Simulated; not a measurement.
# Molecular dynamics of CH4Cl2Ge

The input (input.yaml):

```yaml
crystal:
  periodic: [false, false, false]
  atoms:
    - { symbol: Ge, position_ang: [-0.462771, 0.092791, 0.368862] }
    - { symbol: H, position_ang: [0.765532, 0.224559, 1.478797] }
    - { symbol: Cl, position_ang: [2.146258, -0.374435, 0.73248] }
    - { symbol: Cl, position_ang: [-0.585373, 1.682606, -1.136647] }
    - { symbol: C, position_ang: [-0.942239, -1.555586, -0.605705] }
    - { symbol: H, position_ang: [-0.789117, -2.423554, 0.033601] }
    - { symbol: H, position_ang: [-1.98745, -1.502956, -0.911979] }
    - { symbol: H, position_ang: [-0.316041, -1.637028, -1.49341] }
basis:
  gaussian: { orbitals: def2-mTZVP }
hamiltonian:
  xc: b3lyp
md:
  timestep: 0.5
  n_steps: 200
  ensemble: nve
  temperature: 300.0
  initial_velocities: maxwell_boltzmann
  seed: 4097
```

Command:

```bash
$ dft run input.yaml --threads 4 --pin off --max-ram 5120MiB --backend cpu --events-out ev --progress --plain --runs-dir out
```

It starts at the highest image of a converged band. Of that band: Neighbouring images differ by up to 2.0 eV, so the band resolves the path poorly. A vibrational analysis at the climbing image gives one clearly imaginary mode, 883i cm⁻¹: a first-order saddle point.

Output, in part (one step line in 7, the closing report, with atoms numbered from 0):

```
md step     0: t =     0.00 fs  T =   300.0 K  F+E_penalty+E_count = -82669.11236735 eV  E_kin = 0.232668 eV  conserved = -82668.87969935 eV  (28 SCF iters)
md step     7: t =     3.50 fs  T =   182.4 K  F+E_penalty+E_count = -82669.02025025 eV  E_kin = 0.141500 eV  conserved = -82668.87875037 eV  (28 SCF iters)
md step    14: t =     7.00 fs  T =   142.5 K  F+E_penalty+E_count = -82668.98899129 eV  E_kin = 0.110511 eV  conserved = -82668.87848050 eV  (27 SCF iters)
md step    21: t =    10.50 fs  T =   314.7 K  F+E_penalty+E_count = -82669.12374600 eV  E_kin = 0.244083 eV  conserved = -82668.87966317 eV  (27 SCF iters)
md step    28: t =    14.00 fs  T =   250.8 K  F+E_penalty+E_count = -82669.07307366 eV  E_kin = 0.194507 eV  conserved = -82668.87856664 eV  (28 SCF iters)
md step    35: t =    17.50 fs  T =   315.4 K  F+E_penalty+E_count = -82669.12364801 eV  E_kin = 0.244584 eV  conserved = -82668.87906367 eV  (27 SCF iters)
md step    42: t =    21.00 fs  T =   398.5 K  F+E_penalty+E_count = -82669.18828631 eV  E_kin = 0.309026 eV  conserved = -82668.87926052 eV  (27 SCF iters)
md step    49: t =    24.50 fs  T =   538.1 K  F+E_penalty+E_count = -82669.29652315 eV  E_kin = 0.417347 eV  conserved = -82668.87917577 eV  (25 SCF iters)
md step    56: t =    28.00 fs  T =   527.9 K  F+E_penalty+E_count = -82669.28763275 eV  E_kin = 0.409389 eV  conserved = -82668.87824329 eV  (25 SCF iters)
md step    63: t =    31.50 fs  T =   667.9 K  F+E_penalty+E_count = -82669.39785269 eV  E_kin = 0.518014 eV  conserved = -82668.87983876 eV  (28 SCF iters)
md step    70: t =    35.00 fs  T =   630.8 K  F+E_penalty+E_count = -82669.36763550 eV  E_kin = 0.489193 eV  conserved = -82668.87844255 eV  (27 SCF iters)
md step    77: t =    38.50 fs  T =   753.0 K  F+E_penalty+E_count = -82669.46348965 eV  E_kin = 0.584013 eV  conserved = -82668.87947703 eV  (27 SCF iters)
md step    84: t =    42.00 fs  T =   756.1 K  F+E_penalty+E_count = -82669.46633909 eV  E_kin = 0.586386 eV  conserved = -82668.87995288 eV  (28 SCF iters)
md step    91: t =    45.50 fs  T =   564.6 K  F+E_penalty+E_count = -82669.31596122 eV  E_kin = 0.437886 eV  conserved = -82668.87807534 eV  (23 SCF iters)
md step    98: t =    49.00 fs  T =   685.8 K  F+E_penalty+E_count = -82669.41179998 eV  E_kin = 0.531882 eV  conserved = -82668.87991803 eV  (29 SCF iters)
md step   105: t =    52.50 fs  T =   639.5 K  F+E_penalty+E_count = -82669.37480817 eV  E_kin = 0.495991 eV  conserved = -82668.87881732 eV  (27 SCF iters)
md step   112: t =    56.00 fs  T =   630.1 K  F+E_penalty+E_count = -82669.36735291 eV  E_kin = 0.488664 eV  conserved = -82668.87868919 eV  (27 SCF iters)
md step   119: t =    59.50 fs  T =   662.2 K  F+E_penalty+E_count = -82669.39300602 eV  E_kin = 0.513565 eV  conserved = -82668.87944144 eV  (31 SCF iters)
md step   126: t =    63.00 fs  T =   645.5 K  F+E_penalty+E_count = -82669.37904634 eV  E_kin = 0.500628 eV  conserved = -82668.87841833 eV  (31 SCF iters)
md step   133: t =    66.50 fs  T =   786.2 K  F+E_penalty+E_count = -82669.48946360 eV  E_kin = 0.609752 eV  conserved = -82668.87971158 eV  (31 SCF iters)
md step   140: t =    70.00 fs  T =   659.9 K  F+E_penalty+E_count = -82669.39081408 eV  E_kin = 0.511759 eV  conserved = -82668.87905488 eV  (31 SCF iters)
md step   147: t =    73.50 fs  T =   655.6 K  F+E_penalty+E_count = -82669.38774545 eV  E_kin = 0.508439 eV  conserved = -82668.87930654 eV  (30 SCF iters)
md step   154: t =    77.00 fs  T =   748.6 K  F+E_penalty+E_count = -82669.46024825 eV  E_kin = 0.580620 eV  conserved = -82668.87962857 eV  (31 SCF iters)
md step   161: t =    80.50 fs  T =   713.8 K  F+E_penalty+E_count = -82669.43285234 eV  E_kin = 0.553623 eV  conserved = -82668.87922908 eV  (28 SCF iters)
md step   168: t =    84.00 fs  T =   676.5 K  F+E_penalty+E_count = -82669.40392528 eV  E_kin = 0.524675 eV  conserved = -82668.87925032 eV  (30 SCF iters)
md step   175: t =    87.50 fs  T =   689.0 K  F+E_penalty+E_count = -82669.41303862 eV  E_kin = 0.534325 eV  conserved = -82668.87871357 eV  (31 SCF iters)
md step   182: t =    91.00 fs  T =   793.6 K  F+E_penalty+E_count = -82669.49526998 eV  E_kin = 0.615500 eV  conserved = -82668.87977033 eV  (31 SCF iters)
md step   189: t =    94.50 fs  T =   651.1 K  F+E_penalty+E_count = -82669.38355231 eV  E_kin = 0.504986 eV  conserved = -82668.87856667 eV  (25 SCF iters)
md step   196: t =    98.00 fs  T =   671.9 K  F+E_penalty+E_count = -82669.40002431 eV  E_kin = 0.521084 eV  conserved = -82668.87893988 eV  (30 SCF iters)
md step   200: t =   100.00 fs  T =   702.7 K  F+E_penalty+E_count = -82669.42382269 eV  E_kin = 0.544955 eV  conserved = -82668.87886778 eV  (27 SCF iters)
Total energy: -82669.42410464 eV, -3038.0453004973 hartree
Atom 0 at    -0.870951     0.185552     0.445593 Å, force     0.005255    -0.581089    -0.457504 eV/Å
Atom 1 at     3.903166    -0.072344     1.150184 Å, force     1.396404     0.642349     0.476041 eV/Å
Atom 2 at     2.798554    -0.534317     0.788363 Å, force    -1.385355    -0.668527    -0.470030 eV/Å
Atom 3 at    -0.595623     1.593258    -1.230865 Å, force     0.050090     0.671201    -0.181067 eV/Å
Atom 4 at    -0.721317    -1.404676    -0.861852 Å, force    -1.706839     0.186203     1.713940 eV/Å
Atom 5 at    -1.152319    -2.294048    -0.346464 Å, force     0.280695     0.364893    -0.723855 eV/Å
Atom 6 at    -1.187093    -1.152791    -1.807354 Å, force    -0.225380    -0.200093    -0.057380 eV/Å
Atom 7 at     0.307672    -1.536625    -1.017727 Å, force     1.585131    -0.414936    -0.300145 eV/Å
Dipole moment:     0.283546    -0.258682     0.413247 e Å
```

The run went to its last step. The conserved energy stayed within 0.22 meV per atom of its start (net change 0.1 meV per atom), so the integration is sound. The kinetic energy rose, since the run started high on the potential surface and went downhill. It ends in pieces (CH3ClGe + ClH), so much of that is their flight and rotation, not heat. A run of 0.1 ps of so small a system gives no equilibrium averages. The orbitals stay closed-shell, which can raise the energy where a bond breaks towards radicals; this wasn't checked here.

Between its relaxed ends the band would form H2–Cl3 and break Ge1–H2, Ge1–Cl3. These pairs go: H2–Cl3 1.68 → 1.25 Å, Ge1–H2 1.66 → 4.83 Å, Ge1–Cl3 2.68 → 3.76 Å. In the last frame they stand as after the step (other bonds may differ from the relaxed reactants and products). It ends as CH3ClGe + ClH. Pairs count as bonded within 1.25 times the sum of covalent radii (0.12 Å more for H–H).

Last frame:

```xyz
8
Properties=species:S:1:pos:R:3
Ge -0.871 0.186 0.446
H 3.903 -0.072 1.150
Cl 2.799 -0.534 0.788
Cl -0.596 1.593 -1.231
C -0.721 -1.405 -0.862
H -1.152 -2.294 -0.346
H -1.187 -1.153 -1.807
H 0.308 -1.537 -1.018
```

Time of the run: 4.1 min on 4 threads of Intel(R) Xeon(R) Platinum 8488C (Sapphire Rapids), with other jobs on the host, peak memory 0.28 GiB.
